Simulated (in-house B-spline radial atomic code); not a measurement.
Radial electron density of the lawrencium ion Lr⁸⁺, [Xe] 4f14 5d10 5f9 5g1 6s2 6p5. Level of theory: Dirac-Hartree-Fock, average of configuration, Fermi nucleus of rms radius 5.94651 fm; calculated with an all-electron radial atomic-structure program (B-spline basis).

Columns: r (bohr), 4πr²n(r) (electrons per bohr), bar.

```
0.000194    5.061 #
0.000244    7.081 ##
0.000307    9.781 ##
0.000386    13.34 ###
0.000485    17.99 ####
 0.00061    24.06 #####
0.000767    31.85 #######
0.000964    41.67 #########
 0.00121    53.79 ############
 0.00152    68.47 ###############
 0.00192     86.1 ###################
 0.00241    105.3 #######################
 0.00303    125.6 ###########################
 0.00381      145 ###############################
 0.00479      161 ###################################
 0.00602    170.6 #####################################
 0.00757    171.9 #####################################
 0.00952      165 ####################################
   0.012    154.1 #################################
   0.015    147.9 ################################
  0.0189    154.3 #################################
  0.0238    175.1 ######################################
  0.0299    198.1 ###########################################
  0.0376    204.2 ############################################
  0.0473    186.7 ########################################
  0.0594    168.3 ####################################
  0.0747      178 ######################################
   0.094    202.4 ############################################
   0.118    192.1 #########################################
   0.149    148.2 ################################
   0.187    136.5 #############################
   0.235    154.7 #################################
   0.295    133.7 #############################
   0.371    80.85 #################
   0.467    57.42 ############
   0.587    55.39 ############
   0.738     43.5 #########
   0.928    27.77 ######
    1.17     16.3 ####
    1.47    7.803 ##
    1.84    2.655 #
    2.32   0.7897 
    2.91   0.4017 
    3.66   0.1964 
    4.61  0.05103 
    5.79 0.005645 
    7.28 0.0002031 
    9.16 1.738e-06
```

On this grid the curve has 4 maxima, near 0.00757, 0.0376, 0.094, 0.235 bohr.

The 5f7/2 radial function P(r) = rR(r), positive near the nucleus, with its small component Q(r) (sign convention: Q ≈ (P' + κP/r)/2c):

```
r (bohr)          P           Q
   0.015   0.001209  -0.0001082
  0.0238   0.006024  -0.0005265
  0.0376    0.02646   -0.002237
  0.0594    0.09844    -0.00798
   0.094     0.2866    -0.02214
   0.149     0.5724    -0.04249
   0.235     0.5909    -0.04706
   0.371    -0.1153    -0.01738
   0.587     -1.047     0.01798
   0.928     -1.077     0.02092
    1.47    -0.4548     0.00774
    2.32   -0.07027    0.001053
    3.66  -0.002388   3.215e-05
```

Cost: the calculation behind this needed 2.2 s (wall time) on one thread (processor not recorded).
